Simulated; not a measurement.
Program: an electronic-structure code. Geometries: PBE0-D4/def2-TZVP. ΔE: electronic, gas phase. CBS: MP2 limit from def2 TZ/QZ plus the TZ coupled-cluster correction, frozen cores. DFT in def2-TZVPP. Elements past krypton have def2 core potentials. For Ge, Sn outer-core shells are correlated without core-valence functions, which leaves a few kJ/mol of doubt a bond. Scalar relativity is left out up to krypton. One conformer a species, not always the lowest.

Consider the redistribution: `[GeH3][SnH3]` + `C[SiH2]NCF` → `FC[NH][SnH3]` + `C[SiH2][GeH3]`.

```json
{"level": "r2SCAN-D4", "ΔE (kJ/mol)": "82.8", "difference from CCSD(T)/CBS": "0.4"}
{"level": "ωB97M-V", "ΔE (kJ/mol)": "87.2", "difference from CCSD(T)/CBS": "4.8"}
{"level": "PBE", "ΔE (kJ/mol)": "76.6", "difference from CCSD(T)/CBS": "-5.8"}
{"level": "PBE0", "ΔE (kJ/mol)": "82.9", "difference from CCSD(T)/CBS": "0.5"}
{"level": "HF/def2-TZVPP", "ΔE (kJ/mol)": "93.5", "difference from CCSD(T)/CBS": "11.1"}
{"level": "MP2/def2-TZVPP", "ΔE (kJ/mol)": "84.7", "difference from CCSD(T)/CBS": "2.3"}
{"level": "SCS-MP2/def2-TZVPP", "ΔE (kJ/mol)": "82.9", "difference from CCSD(T)/CBS": "0.5"}
{"level": "CCSD/def2-TZVPP", "ΔE (kJ/mol)": "83.2", "difference from CCSD(T)/CBS": "0.8"}
{"level": "CCSD(T)/def2-TZVPP", "ΔE (kJ/mol)": "80.3", "difference from CCSD(T)/CBS": "-2.1"}
{"level": "SCS-MP2/def2-QZVPP", "ΔE (kJ/mol)": "84.3", "difference from CCSD(T)/CBS": "1.9"}
{"level": "CCSD(T)/CBS", "ΔE (kJ/mol)": "82.4", "difference from CCSD(T)/CBS": "0"}
```

Largest T1 diagnostic among the species: 0.013.

In def2-TZVPP, CCSD(T) changes the Hartree–Fock value by −13.2 kJ/mol (the triples alone add −2.8 kJ/mol) and MP2 changes it by −8.8 kJ/mol. From PBE to PBE0 (25 % exact exchange), in def2-TZVPP and without D4, ΔE moves by +6.3 kJ/mol.

CCSD(T)/CBS has its own doubt, a few kJ/mol and more with outer-core shells, so smaller differences from it don't rank the levels.

Wall-clock times of runs on species here (8 to 13 atoms): PBE0-D4/def2-TZVPP single point (4 runs), 1.9 to 3.6 s each; r2SCAN-D4/def2-TZVPP single point (4 runs), 3.3 to 6 s each; wB97M-V/def2-TZVPP single point (4 runs), 8 to 14 s each; MP2/def2-QZVPP single point (4 runs), 12 to 41 s each; PBE0-D4/def2-TZVP vibrational analysis (2 runs), 66 to 82 s each; CCSD(T)/def2-TZVPP single point (4 runs), 56 s to 4.9 min each. They ran on 2 to 4 threads of Arm Neoverse V1 or Arm Neoverse V2 (where recorded). Some hosts were shared, so the times are rough. The program was a development build.
